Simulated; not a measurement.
Mean bond length (Å) of eight silicon and germanium compounds: PBE-D3(BJ) beside B3LYP-D3(BJ), computed with an electronic-structure code for isolated molecules in the bases named; differences from unrounded values. The eight are the first of their class met in an unordered collection, after screening for sound electronic states; none was chosen by its value. Each level has its own optimised geometry.

```tsv
molecule	basis	B3LYP-D3(BJ)	PBE-D3(BJ)	difference
Ge(Cl)(Me)(OH)2 (CH5ClGeO2), SMILES [CH3][Ge]([OH])([OH])[Cl]	def2-SVP	1.433	1.442	0.009
CH3Cl3Si, SMILES C[Si](Cl)(Cl)Cl	def2-SVP	1.621	1.627	0.006
C2H13NSi3, SMILES C[SiH](C)N[SiH2][SiH3]	def2-SVP	1.457	1.466	0.009
C3H8OSi2, SMILES [SiH2]1[C@@H]([SiH3])OC=C1	def2-SVP	1.471	1.480	0.009
CH8N2Si3, SMILES N[Si@@H]1N=C([SiH3])[SiH2]1	def2-SVP	1.574	1.585	0.010
CH₃Cl₂FGe, SMILES [CH3][Ge]([F])([Cl])[Cl]	def2-SVP	1.610	1.617	0.007
ClH6NSi2, SMILES N[SiH2][SiH2]Cl	def2-SVP	1.579	1.589	0.010
C2H5FO2Si, SMILES C[Si@H](F)OC=O	def2-SVP	1.362	1.372	0.010
```

PBE-D3(BJ) lies below B3LYP-D3(BJ) in 0 and above it in 8 of the eight; the mean signed difference is 0.009 and the largest 0.010 Å.
